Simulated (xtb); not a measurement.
xtb input:

```bash
xtb mol.xyz --gfn 2 --ohess tight --chrg -1 --uhf 0
```
mol.xyz:
```
9

C     -1.83279768     0.64370666     0.42712138
C     -1.03104672    -0.49405787     0.25212795
B      0.40910260    -0.17483346    -0.06821395
O      0.73725145     1.14785606    -0.19426697
O      1.42026076    -1.13981030    -0.31505603
H     -2.89257165     0.46992356     0.67039462
H     -1.40507993    -1.46013005     0.37889263
H     -0.10587868     1.58513227    -0.00236853
H      2.25938583    -0.66872552    -0.49741238
```

Predict the final energy.

-15.90968 Eh (GFN2-xTB).

It need not be the lowest isomer of its formula. Whether it binds its extra electron was not tested at this geometry.
